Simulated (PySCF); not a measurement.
NaF, SMILES [Na][F]. Heavy atoms are numbered as in [Na:1][F:2].

Coordinates come from a B3LYP-D3(BJ)/def2-TZVPD optimisation.

Method: PBE/def2-TZVPD run with PySCF.

Mulliken values depend strongly on the basis, most of all with diffuse functions as here. ESP charges are fitted to the potential on shells at 1.4 to 2.0 van der Waals radii. Atomic charges (e), one atom of each kind:

```tsv
atom	IAO	meta-Löwdin	ESP fit	Mulliken
Na1	0.90	0.88	0.81	0.94
F2	-0.90	-0.88	-0.81	-0.94
```
